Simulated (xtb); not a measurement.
xtb input:

```bash
xtb mol.xyz --gfn 1 --opt tight --chrg 1 --uhf 0
```
mol.xyz:
```
3

Lu     0.26366456    -0.02251821     0.32566565
Cl     0.92777668     0.36249982    -1.85516708
Cl    -2.02896396    -0.26845318     0.49503405
```

Question: What final total energy does it print?

Answer: -9.02942 Eh (GFN1-xTB).
